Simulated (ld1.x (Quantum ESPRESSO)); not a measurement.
# Building the PAW potential for potassium (PW91, non-relativistic).

The input file (ld1.x (Quantum ESPRESSO) 7.5):

```
&input
   title='K', zed=19., rel=0, dft='PW91', iswitch=3,
   config='[Ar] 3d-2 4s1 4p0',
   nld=3, rlderiv=2.55, eminld=-5.0, emaxld=5.0, deld=0.02
 /
 &inputp
   pseudotype=3, lpaw=.true., tm=.true., lloc=-1, rcloc=2.05,
   nlcc=.true., new_core_ps=.true., rcore=1.70,
   which_augfun='BESSEL', rmatch_augfun=1.55,
   file_pseudopw='K.UPF', file_wfcaegen='ae.wfc', file_wfcncgen='nc.wfc', file_beta='beta', file_chi='chi', file_wfcusgen='us.wfc'
 /
6
3S  1  0   2.00   0.00  1.95  2.30  0.0
4S  2  0   1.00   0.00  1.95  2.30  0.0
3P  2  1   6.00   0.00  2.00  2.35  0.0
4P  3  1   0.00   0.00  2.00  2.35  0.0
3D  3  2  -2.00   0.05  2.05  2.25  0.0
3D  3  2  -2.00   1.95  2.05  2.25  0.0
 &test
   configts(1)='3s2 3p6 4s1 4p0'
 /
```

Command:

```bash
ld1.x < K.in > K.out
```

The program printed (shortened: banner, matrices, multipoles, cross overlaps and the repeated all-electron block are left out):

```
Program LD1 v.7.5
     --------------------------- All-electron run ----------------------------

     K

     atomic number is 19.00
     dft =PW91   lsd =0 sic =0 latt =0  beta=0.20 tr2=1.0E-14
     Exchange-correlation= PW91
                           (   1   4   2   2   0   0   0)
     mesh =1165 r(mesh) = 100.03909 a.u. xmin = -7.00 dx = 0.01250
     1 Ry =  13.60569312 eV

     n l     nl                  e(Ry)          e(Ha)          e(eV)
     1 0     1S 1( 2.00)      -257.6957      -128.8479     -3506.1288
     2 0     2S 1( 2.00)       -25.7703       -12.8852      -350.6233
     2 1     2P 1( 6.00)       -20.5943       -10.2971      -280.1996
     3 0     3S 1( 2.00)        -2.5792        -1.2896       -35.0916
     3 1     3P 1( 6.00)        -1.3903        -0.6952       -18.9167
     4 0     4S 1( 1.00)        -0.1706        -0.0853        -2.3208
     4 1     4P 1( 0.00)        -0.0617        -0.0308        -0.8392

     final scf error:  9.1E-15 reached in  32 iterations

     Etot =   -1199.827352 Ry,    -599.913676 Ha,  -16324.482751 eV

     Ekin =    1198.504157 Ry,     599.252078 Ha,   16306.479762 eV
     Encl =   -2846.776190 Ry,   -1423.388095 Ha,  -38732.363226 eV
     Eh   =     515.272011 Ry,     257.636006 Ha,    7010.632859 eV
     Exc  =     -66.827330 Ry,     -33.413665 Ha,    -909.232145 eV

     normalization and overlap integrals

     s(1S/1S) =  1.000000  <r> =   0.0816  <r2> =    0.0089  r(max) =   0.0533
     s(2S/2S) =  1.000000  <r> =   0.3901  <r2> =    0.1803  r(max) =   0.3184
     s(2P/2P) =  1.000000  <r> =   0.3513  <r2> =    0.1530  r(max) =   0.2640
     s(3S/3S) =  1.000000  <r> =   1.2746  <r2> =    1.8821  r(max) =   1.0839
     s(3P/3P) =  1.000000  <r> =   1.4346  <r2> =    2.4486  r(max) =   1.1538
     s(4S/4S) =  1.000000  <r> =   5.0434  <r2> =   29.4774  r(max) =   4.1810
     s(4P/4P) =  1.000000  <r> =   7.2052  <r2> =   60.3023  r(max) =   5.7148

     ------------------------ End of All-electron run ------------------------

     --------------------- Generating PAW atomic setup --------------------

      Generating local potential from pseudized AE potential:
      Matching radius rcloc =   2.0500

      Local pseudo, rcloc= 2.025 Estimated cut-off energy=     6.05 Ry

      Computing core charge for nlcc:

       r > 1.72 : true rho core
      Core charge pseudized with two Bessel functions
      Integrated core pseudo-charge :   0.02
      Wfc-us  3S rcutus= 2.295  Estimated cut-off energy=    10.42 Ry
      Wfc-us  4S rcutus= 2.295  Estimated cut-off energy=    21.49 Ry
      Wfc-us  3P rcutus= 2.353  Estimated cut-off energy=    15.12 Ry
      Wfc-us  4P rcutus= 2.353  Estimated cut-off energy=    28.10 Ry
      Wfc-us  3D rcutus= 2.238  Estimated cut-off energy=    22.01 Ry
      Wfc-us  3D rcutus= 2.238  Estimated cut-off energy=    40.91 Ry

     Required augmentation: BESSEL   radius:    1.550000
     Suggested rho cutoff for augmentation:  40.93 Ry

     Estimated PAW energy = -112.946787 Ryd

     ------------------- End of pseudopotential generation -------------------

     Computing logarithmic derivative in   2.55188
     Message from routine run_pseudo:
     Warning: convergence not achieved
     Computing logarithmic derivative in   2.55188
     Computing the partial wave expansion
     R is outside the sphere for l=    0 j= 0.00
     R is outside the sphere for l=    0 j= 0.00
     R is outside the sphere for l=    1 j= 0.00
     R is outside the sphere for l=    1 j= 0.00
     R is outside the sphere for l=    2 j= 0.00
     R is outside the sphere for l=    2 j= 0.00

     ---------------------- Testing the pseudopotential ----------------------

     K

     atomic number is 19.00   valence charge is  9.00
     dft = SLA  PW   GGX  GGC   lsd =0 sic =0 latt =0  beta=0.20 tr2=1.0E-14
     mesh =1165 r(mesh) = 100.03909 xmin = -7.00 dx = 0.01250

     n l     nl             e AE (Ry)        e PS (Ry)    De AE-PS (Ry)
     1 0     3S   1( 2.00)       -2.57918       -2.57918        0.00000
     2 1     3P   1( 6.00)       -1.39035       -1.39035        0.00000
     2 0     4S   1( 1.00)       -0.17058       -0.17058        0.00000
     3 1     4P   1( 0.00)       -0.06168       -0.06168        0.00000

     eps = 8.5E-14  iter =201

     Etot =   -1199.827352 Ry,    -599.913676 Ha,  -16324.482751 eV
     Etotps =  -112.946787 Ry,     -56.473393 Ha,   -1536.719319 eV

     Ekin =      69.625924 Ry,      34.812962 Ha,     947.308960 eV
     Encl =    -161.268413 Ry,     -80.634207 Ha,   -2194.168538 eV
     Ehrt =      45.523032 Ry,      22.761516 Ha,     619.372405 eV
     Ecxc =     -66.827330 Ry,     -33.413665 Ha,    -909.232145 eV
     (Ecc =      -0.004358 Ry,      -0.002179 Ha,      -0.059292 eV)

     ---------------------- End of pseudopotential test ----------------------
```

The ghost test of this file was not conclusive. Its overlap operator is not positive definite in a basis up to 400 Ry (lowest eigenvalue s -0.01), so the file is unfit for use: the generalised eigenproblem breaks down once the basis is large enough, and its test numbers describe a broken file.

Generation and configuration tests took about 6 s on one core of a shared server CPU.
